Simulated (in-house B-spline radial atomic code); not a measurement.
Checks on a self-consistent run for Ra8+, [Xe] 4f14 5d10 6s2. Level of theory: Dirac-Hartree-Fock, average of configuration, Fermi nucleus of rms radius 5.7211 fm; calculated with a radial B-spline atomic code at the basis-set limit.

```csv
orbital,q,ε (Eh),<1/r>,<r²>,small-component weight
1s1/2,2,-3849.36331,113.392,0.000296344,0.11483
2s1/2,2,-716.23255,28.418,0.00439531,0.026853
2p1/2,2,-688.68390,28.3279,0.00306415,0.026935
2p3/2,4,-575.51850,21.6361,0.00423182,0.023178
3s1/2,2,-183.24488,10.3947,0.0283669,0.0091699
3p1/2,2,-170.79339,10.29,0.0256619,0.0091063
3p3/2,4,-144.74403,8.53553,0.0318184,0.0080213
3d3/2,4,-124.88021,8.41813,0.0240968,0.0078769
3d5/2,6,-119.52302,8.04763,0.0257497,0.0075945
4s1/2,2,-49.22243,4.42861,0.133166,0.0032374
4p1/2,2,-43.65229,4.31643,0.133936,0.0031373
4p3/2,4,-36.93259,3.73472,0.161517,0.0027518
4d3/2,4,-27.95900,3.54436,0.163451,0.0025381
4d5/2,6,-26.70013,3.41536,0.172624,0.0024344
5s1/2,2,-13.47827,1.90008,0.604838,0.00094766
5p1/2,2,-11.30965,1.78717,0.668917,0.00086077
5p3/2,4,-9.82900,1.58308,0.802995,0.00073961
4f5/2,6,-14.89491,3.11518,0.173302,0.0020714
4f7/2,8,-14.58541,3.06671,0.178126,0.002029
5d3/2,4,-6.54878,1.37273,1.03486,0.00057957
5d5/2,6,-6.33104,1.32522,1.09604,0.00054854
6s1/2,2,-4.58752,0.857633,2.65384,0.0002668
```

Electron-electron repulsion V_ee = 8725.6942 hartree.

Task: What total energy follows from the eigenvalues?

Result: The eigenvalues count the repulsion twice, so E = Σqε - V_ee = -16288.163 - 8725.694 = -25013.857 hartree; the run printed -25013.857.

Task: Does the Dirac virial theorem hold?

Result: For a point nucleus E = -2c²Σq·w, with w the small-component weight. Here Σq·w = 0.66555 and c = 137.0360, so the ratio E/(-2c²Σq·w) is 1.000696; the finite nucleus accounts for the departure from 1.

Task: What diamagnetic shielding (Lamb formula) and susceptibility (Langevin formula) do the radii give?

Result: σ = (α²/3)Σq<1/r> = 723.477/(3·137.036²) = 12842 ppm, and χ = -0.79199×10⁻⁶·Σq<r²> = -21.89×10⁻⁶ cm³/mol with Σq<r²> = 27.636 bohr². Both are non-relativistic formulas without the paramagnetism of open shells; for so heavy an element the full relativistic shielding is larger by tens of per cent and can be twice as large.

A run of the calculation behind this needed 1.6 s on one thread (processor not recorded).
